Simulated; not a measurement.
`OC[SiH]1CO1` + H₂ → `C[SiH]1CO1` + H₂O at 298.15 K and 1 bar (hydrogenolysis of a C–O bond).

Gas-phase electronic energies from the program, PBE0-D4/def2-TZVP geometries. CBS: MP2 limit from def2 TZ/QZ plus the TZ coupled-cluster correction, frozen cores. This one scheme is used for every species. Each species was taken in one conformer, which may not be the lowest.

```json
{"species": "`OC[SiH]1CO1`", "CCSD(T)/CBS energy (Eh)": "-519.10686", "H − E (kJ/mol)": "233.5", "S (J/(mol·K))": "336.1"}
{"species": "H₂", "CCSD(T)/CBS energy (Eh)": "-1.17544", "H − E (kJ/mol)": "35.1", "S (J/(mol·K))": "130.4"}
{"species": "`C[SiH]1CO1`", "CCSD(T)/CBS energy (Eh)": "-443.95856", "H − E (kJ/mol)": "216.0", "S (J/(mol·K))": "304.7"}
{"species": "H₂O", "CCSD(T)/CBS energy (Eh)": "-76.37941", "H − E (kJ/mol)": "66.4", "S (J/(mol·K))": "188.7"}
```

H − E and S are ideal-gas, rigid-rotor, harmonic terms from PBE0-D4/def2-TZVP, for one conformer and one mirror image of each species. For small species the MP2-based limit differs from directly extrapolated CCSD(T) by up to some mEh (0.8 for H₂); such offsets cancel only in part. 1 Eh = 2625.50 kJ/mol, R = 8.31446 J/(mol·K).

Question: By hand: ΔE, ΔH, ΔS and ΔG.

Answer: ΔE = (-443.95856) + (-76.37941) − (-519.10686) − (-1.17544) = -0.05567 Eh = -146.2 kJ/mol. Δ(H − E) = 216.0 + 66.4 − 233.5 − 35.1 = 13.8, so ΔH = -132.4 kJ/mol. ΔS = 304.7 + 188.7 − 336.1 − 130.4 = 26.9 J/(mol·K). ΔG = -132.4 − 298.15 × (26.9)/1000 = -140.4 kJ/mol.

Question: By hand: the equilibrium constant, and the temperature at which ΔG would vanish if ΔH and ΔS stayed fixed.

Answer: log₁₀ K = −ΔG/(RT ln 10) = 24.6. ΔH and −TΔS have one sign here, so there is no such temperature.

ΔH outweighs TΔS. A doubt of 5 kJ/mol in ΔE shifts log₁₀ K by 0.9 here. Other conformers and mirror images would add mixing entropy, several J/(mol·K) or more a flexible species. Modes under 60 cm⁻¹, often nearly free rotors, make the harmonic entropy too high. These are equilibria of isolated gas molecules and say nothing of rates. Largest T1 diagnostic: 0.013 (customary marks: 0.02 for closed shells, 0.045 for open ones).

Wall times of runs on species here (2 to 11 atoms): PBE0-D4/def2-TZVP relaxation (4 runs), 0.15 to 40 s each; PBE0-D4/def2-TZVP vibrational analysis (4 runs), 0.15 s to 2.4 min each. They ran on 2 to 4 threads of Arm Neoverse V1 or Arm Neoverse V2 (where recorded). Some hosts were shared, and the program was a development build.
